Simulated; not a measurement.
Reactions of CH$_{6}$BNOSi, SMILES `B[Si]1(O)CN1`.

Isolated molecules relaxed with PBE0-D4/def2-TZVP; ΔE leaves out vibrations. CCSD(T)/CBS adds triple-zeta CCSD(T) − MP2 to the extrapolated MP2 energy (def2 sets, frozen cores). This one scheme is used for every species. Functionals use def2-TZVPP. For Ga, Ge outer-core shells are correlated without core-valence functions, which leaves a few kJ/mol of doubt a bond. Scalar relativity is left out up to krypton. Each species was taken in one conformer, which may not be the lowest.

```
                                                        reaction  CCSD(T)/CBS(def2) (eV)
  `B[Si]1(O)CN1` + `C[NH][GeH3]` → `BC[NH][GeH3]` + `O[SiH]1CN1`                       ?
                `B[Si]1(O)CN1` + `COCN` → `BNCOC` + `O[SiH]1CN1`                   -1.79
        `B[Si]1(O)CN1` + `C[SiH2]O` → `BO[SiH2]C` + `O[SiH]1CN1`                   -1.75
     `B[Si]1(O)CN1` + `[OH][GaH2]` → `B[O][GaH2]` + `O[SiH]1CN1`                   -1.65
`B[Si]1(O)CN1` + `C=C(O)[SiH3]` → `BOC(=C)[SiH3]` + `O[SiH]1CN1`                       ?
    `B[Si]1(O)CN1` + `N[SiH](F)F` → `BN[SiH](F)F` + `O[SiH]1CN1`                   -1.67
```

(1) Fill in the missing values. (Estimate.)

Largest T1 diagnostic: 0.016, for `B[O][GaH2]`.

Answers

(1) Computed: `B[Si]1(O)CN1` + `C[NH][GeH3]` → `BC[NH][GeH3]` + `O[SiH]1CN1`: -0.21 eV; `B[Si]1(O)CN1` + `C=C(O)[SiH3]` → `BOC(=C)[SiH3]` + `O[SiH]1CN1`: -1.76 eV.

Wall times of runs on species here (5 to 13 atoms): PBE0-D4/def2-TZVPP single point (14 runs), 1.4 to 4 s each; PBE0-D4/def2-TZVP vibrational analysis (11 runs), 63 s to 2.8 min each. They ran on 2 to 4 threads of various AMD EPYC, Arm Neoverse and Intel Xeon processors (where recorded). Some hosts were shared, so the times are rough. The program was a development build.
